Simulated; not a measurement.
Input:

Input:
```yaml
crystal:
  periodic: [false, false, false]
  atoms:
    - {symbol: Hg, position_ang: [-0.00000000, -0.00000000, -0.02218255]}
    - {symbol: H, position_ang: [0.00000000, 0.00000000, 1.77460415]}
basis:
  gaussian:
    orbitals: def2-TZVP
hamiltonian:
  xc: {name: HF}
magnetization: {spin_polarized: true, initial_magnetization: 1}
relax: {f_tol: 0.003, max_steps: 100}
```

**Question.** What final total energy does it print?

**Answer.** -153.06018 Eh (HF/def2-TZVP). The basis has 49 functions.

The spin state was set by rule; other spins were not relaxed.
